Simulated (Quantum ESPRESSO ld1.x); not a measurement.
Values are calculated unless marked as measured or tabulated.
The run below uses ld1.x (Quantum ESPRESSO 7.5).

```
 &input
    zed=87.0,
    iswitch=1,
    rel=0,
    dft='SLA-VWN',
    config='[Kr] 4d9 5s0 5p0',
    prefix='ld1',
    max_out_wfc=37,
    file_charge='ld1.rho',
 /
```

Command: `OMP_NUM_THREADS=1 ld1.x < ld1.in > ld1.out`

It prints (banner and zero overlaps left out):

```
     Program LD1 v.7.5 starts

     --------------------------- All-electron run ----------------------------

     atomic number is 87.00
     dft =SLA-VWN   lsd =0 sic =0 latt =0  beta=0.20 tr2=1.0E-14
     Exchange-correlation= SLA-VWN
                           (   1   2   0   0   0   0   0)
     mesh =2009 r(mesh) =  99.29467 a.u. xmin = -7.00 dx = 0.00800
     1 Ry =  13.60569312 eV

     n l     nl                  e(Ry)          e(Ha)          e(eV)
     1 0     1S 1( 2.00)     -6701.7107     -3350.8553    -91181.4186
     2 0     2S 1( 2.00)     -1259.1656      -629.5828    -17131.8213
     2 1     2P 1( 6.00)     -1220.4373      -610.2187    -16604.8956
     3 0     3S 1( 2.00)      -408.9140      -204.4570     -5563.5582
     3 1     3P 1( 6.00)      -390.6099      -195.3049     -5314.5183
     4 0     4S 1( 2.00)      -182.3854       -91.1927     -2481.4801
     4 1     4P 1( 6.00)      -174.0870       -87.0435     -2368.5737
     3 2     3D 1(10.00)      -356.5534      -178.2767     -4851.1562
     4 2     4D 1( 9.00)      -159.0809       -79.5404     -2164.4053
     5 0     5S 1( 0.00)      -102.7296       -51.3648     -1397.7077
     5 1     5P 1( 0.00)       -98.7343       -49.3671     -1343.3481

     final scf error:  6.2E-15 reached in  30 iterations

     Etot =  -42750.780931 Ry,  -21375.390465 Ha, -581654.006113 eV

     Ekin =   42742.195665 Ry,   21371.097832 Ha,  581537.197615 eV
     Encl =  -95012.555550 Ry,  -47506.277775 Ha,-1292711.673645 eV
     Eh   =   10143.462133 Ry,    5071.731066 Ha,  138008.832984 eV
     Exc  =    -623.883178 Ry,    -311.941589 Ha,   -8488.363067 eV
```

Run on one thread of a shared host, so times are rough (Intel(R) Xeon(R) Processor @ 2.60GHz): 0.43 s of CPU time, 0.97 s wall, 30 iterations on 2009 mesh points.
